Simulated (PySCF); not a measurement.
## Quadrupole couplings in Mo(PH3)(CO)5 ([O+]#[C-]->[Mo](<-[PH3])(<-[C-]#[O+])(<-[C-]#[O+])(<-[C-]#[O+])<-[C-]#[O+], C5H3MoO5P)

Bonds: Mo1-P2 2.495 Å, Mo1-C6 2.004 Å, Mo1-C8 2.043 Å, Mo1-C10 2.043 Å, Mo1-C12 2.043 Å, Mo1-C14 2.044 Å, C6-O7 1.147 Å, C8-O9 1.144 Å, C10-O11 1.144 Å, C12-O13 1.144 Å, C14-O15 1.144 Å. P2 carries H3, H4, H5.

Method: field gradients with picture change at PBE0/pcSseg-1 (x2c-TZVPall-2c with s functions decontracted on Mo, pcSseg-1 with s functions decontracted on P), two-component X2C with spin–orbit coupling (screened-nuclear two-electron part), gas phase, Gaussian nuclear model, PBE0-D3(BJ)/def2-SVP geometry; PySCF 2.14.0.

Quadrupole moments (barn): 95Mo -0.022, 17O -0.02558. Density functionals give field gradients at transition metals only roughly, most of all for d10 centres.

Question: Give Vzz, the asymmetry η and eQq/h.

Answer: 
```csv
nucleus,atoms,Vzz (au),η,eQq/h (MHz)
95Mo,Mo1,0.609,0.01,-3.15
17O,O7,-0.192,0.00,1.15
17O,O9/O11/O13/O15,-0.262,0.17,1.58
```

Question: What do the heavy atoms' gradients become without picture change?

Answer: 
```tsv
atoms	with picture change	without
Mo1	0.609	0.649
```

Vzz in au. Without picture change the untransformed operator acts on decoupled orbitals, whose amplitude near the nucleus is too large.

The PySCF run behind this (15 atoms in its input) needed 14 min of wall time on one thread of Arm Neoverse V1, with a peak memory of 2.3 GiB. The host was shared with other jobs.
